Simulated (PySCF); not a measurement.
Gas-phase reaction: HBr + 3 CH2F2 ⇌ CF3Br + CH3CF3 + 4 H

Energies from PySCF (xtb for GFN2), thermal terms from the rigid-rotor harmonic-oscillator model, ideal gas at 1 bar. † marks an energy on the PBE0/def2-TZVP geometry and frequencies; other levels use their own. MP2 and CCSD(T) freeze the core. 6-31G* has spherical d functions here. Open shells (unrestricted): H (multiplicity 2); the rest are closed-shell singlets. GFN2 has no spin-polarisation term. B3LYP is the form with VWN-RPA correlation. Br: all electrons, no relativistic terms. MP2 isn't extrapolated to the basis-set limit. CCSD(T) isn't extrapolated to the basis-set limit.

```
level                ΔH°(298 K), kJ
-------------------  --------------
B3LYP/6-31G*                    ___
CCSD(T)/def2-TZVPP†             853
GFN2-xTB                       1059
HF/6-31G*                       633
HF/def2-TZVP†                   ___
M06-2X/def2-TZVP†               ___
MP2/def2-SVP†                   741
MP2/def2-TZVPP†                 803
PBE/def2-TZVP†                  807
r2SCAN/def2-TZVP†               ___
LDA/def2-TZVP†                  838
```

Complete the blanks.


- B3LYP/6-31G*, ΔH°(298 K), kJ: 816
- HF/def2-TZVP†, ΔH°(298 K), kJ: 689
- M06-2X/def2-TZVP†, ΔH°(298 K), kJ: 835
- r2SCAN/def2-TZVP†, ΔH°(298 K), kJ: 810
